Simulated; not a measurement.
The numbers below are computed, except where a source is named.
Er, 68 electrons, occupied as [Xe] 4f12 6s2. Level of theory: scalar-relativistic Kohn-Sham, PBEsol, spin-polarised, spherical densities, point nucleus; open shells are filled with parallel spins first (spin-orbit coupling, left out, can overturn this in heavy ions) (a radial shooting solver on a logarithmic mesh with Libxc functionals).

Normalised radial functions P(r) = r R(r), r in bohr:

r          5s down    5p up  4f down
0.0007405   0.0386   0.0007   0.0000
0.001178    0.0558   0.0015   0.0000
0.001873    0.0791   0.0033   0.0000
0.003003    0.1089   0.0074   0.0000
0.004776    0.1407   0.0160   0.0000
0.007595    0.1637   0.0338   0.0000
0.01208     0.1540   0.0679   0.0001
0.01937     0.0745   0.1260   0.0005
0.0308     -0.0878   0.1952   0.0026
0.04899    -0.2478   0.2148   0.0123
0.07791    -0.1712   0.0706   0.0511
0.1249      0.2305  -0.2307   0.1790
0.1986      0.3130  -0.2545   0.4717
0.3159     -0.3533   0.2671   0.8861
0.5025     -0.3812   0.3916   1.1107
0.8056      0.7078  -0.4462   0.9193
1.281       0.9954  -0.9407   0.5477
2.038       0.4027  -0.5747   0.2509
3.241       0.0522  -0.1416   0.0933
5.195       0.0014  -0.0111   0.0278
8.263       0.0000  -0.0002   0.0054
13.14       0.0000  0.0000   0.0005

5s down: eigenvalue -51.471 eV, 4 radial nodes at r = 0.0246, 0.0976, 0.254, 0.602 bohr, <r> = 1.26 bohr, 90 % of the charge inside 1.82 bohr. 5p up: eigenvalue -26.708 eV, 3 radial nodes at r = 0.0878, 0.257, 0.647 bohr, <r> = 1.49 bohr, 90 % of the charge inside 2.21 bohr. 4f down: eigenvalue -2.395 eV, 0 radial nodes, <r> = 0.847 bohr, 90 % of the charge inside 1.49 bohr.

The run behind this took 0.61 s on one thread (processor not recorded).
